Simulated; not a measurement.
Results of a calculation; reference values are marked as such.
Hf+, configuration [Xe] 4f14 5d1 6s2. Code: a radial shooting solver on a logarithmic mesh with Libxc functionals. Model: Dirac Kohn-Sham, PW91, spin-unpolarised, spherical densities, finite nucleus; open shells are shared between the two j in proportion to 2j + 1; Fermi nuclear charge, rms radius 5.347 fm.

Normalised radial functions P(r) = r R(r) (large component), r in bohr:

| r | 5p1/2 | 4f5/2 | 6s1/2 |
|---|---|---|---|
| 0.002738 | 0.0166 | 0.0000 | 0.0401 |
| 0.00432 | 0.0295 | 0.0000 | 0.0514 |
| 0.006815 | 0.0529 | 0.0000 | 0.0597 |
| 0.01075 | 0.0938 | 0.0001 | 0.0572 |
| 0.01697 | 0.1564 | 0.0005 | 0.0320 |
| 0.02677 | 0.2269 | 0.0025 | -0.0228 |
| 0.04223 | 0.2423 | 0.0117 | -0.0842 |
| 0.06663 | 0.0887 | 0.0482 | -0.0767 |
| 0.1043 | -0.2282 | 0.1636 | 0.0490 |
| 0.1645 | -0.3242 | 0.4496 | 0.1335 |
| 0.2596 | 0.1974 | 0.9015 | -0.0627 |
| 0.4096 | 0.5043 | 1.2259 | -0.1819 |
| 0.6462 | -0.2948 | 1.0892 | 0.1641 |
| 1.02 | -1.0177 | 0.6537 | 0.2824 |
| 1.609 | -0.7230 | 0.2663 | -0.2325 |
| 2.538 | -0.1947 | 0.0678 | -0.6482 |
| 4.005 | -0.0167 | 0.0089 | -0.4577 |
| 6.318 | -0.0003 | 0.0004 | -0.1144 |
| 9.968 | 0.0000 | 0.0000 | -0.0065 |

5p1/2: eigenvalue -50.421 eV, 3 radial nodes at r = 0.0765, 0.227, 0.569 bohr, <r> = 1.26 bohr, 90 % of the charge inside 1.85 bohr. 4f5/2: eigenvalue -27.133 eV, 0 radial nodes, <r> = 0.669 bohr, 90 % of the charge inside 1.13 bohr. 6s1/2: eigenvalue -11.908 eV, 5 radial nodes at r = 0.0227, 0.0904, 0.234, 0.541, 1.36 bohr, <r> = 3.11 bohr, 90 % of the charge inside 4.52 bohr.

Time and hardware: the run behind this needed 0.17 s of wall time on one thread of Arm Neoverse V2. The host was shared with other jobs.
